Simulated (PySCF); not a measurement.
**Computed vibrations of [Hf(CH3)3]+**

[Hf(CH3)3]+ (singlet). PySCF 2.14.0, RKS PBE0, Hf def2-SVP with ECP60, C def2-SVP, H def2-SVP; non-relativistic Hamiltonian with scalar-relativistic core potentials where named; density fitting; no spin-orbit coupling. Central differences of gradients.

```xyz
13

Hf    0.0000    0.0000    0.2072
C     1.8909   -0.0523   -0.7910
H     1.8038    0.2438   -1.8515
H     2.6054    0.6407   -0.3046
H     2.3125   -1.0750   -0.7561
C    -0.9002    1.6638   -0.7910
H    -1.1131    1.4403   -1.8515
H    -1.8575    1.9361   -0.3046
H    -0.2253    2.5402   -0.7561
C    -0.9908   -1.6114   -0.7910
H    -0.6908   -1.6841   -1.8515
H    -0.7479   -2.5767   -0.3046
H    -2.0872   -1.4652   -0.7561
```

Run from Python with OMP_NUM_THREADS=2. Where DIIS fails, smearing, a level shift and second-order steps follow.
It took 110 s on 2 threads of Arm Neoverse V2 (shared host).

(1) What are the harmonic wavenumbers and infrared intensities?

(2) Is this a minimum?

## Answers

(1) Modes are labelled in C3; negative numbers are unstable modes, those under 60 cm⁻¹ near the noise; a finer grid moves soft modes by up to 10 cm⁻¹.
| cm⁻¹ | km/mol | symmetry |
| --- | --- | --- |
| 78 | 0.2 | e |
| 78 | 0.2 | e |
| 88 | 0.0 | a |
| 156 | 0.0 | a |
| 162 | 0.1 | e |
| 162 | 0.1 | e |
| 428 | 25.9 | e |
| 428 | 25.9 | e |
| 441 | 0.3 | a |
| 480 | 4.8 | a |
| 490 | 6.2 | e |
| 490 | 6.2 | e |
| 546 | 52.8 | e |
| 546 | 52.8 | e |
| 578 | 14.2 | a |
| 1176 | 16.7 | e |
| 1176 | 16.7 | e |
| 1181 | 7.6 | a |
| 1357 | 6.7 | e |
| 1357 | 6.7 | e |
| 1362 | 40.7 | a |
| 1372 | 13.8 | a |
| 1380 | 21.2 | e |
| 1380 | 21.2 | e |
| 3007 | 30.2 | e |
| 3007 | 30.2 | e |
| 3011 | 12.3 | a |
| 3114 | 2.5 | e |
| 3114 | 2.5 | e |
| 3115 | 0.9 | a |
| 3136 | 1.5 | e |
| 3136 | 1.5 | e |
| 3138 | 11.0 | a |

(2) Yes. Ideal gas at 298.15 K and 1 bar: S = 385.5 J/(mol K), Cp = 135.1 J/(mol K), H − H(0 K) = 26.7 kJ/mol (rigid rotor, harmonic modes, spin degeneracy alone).
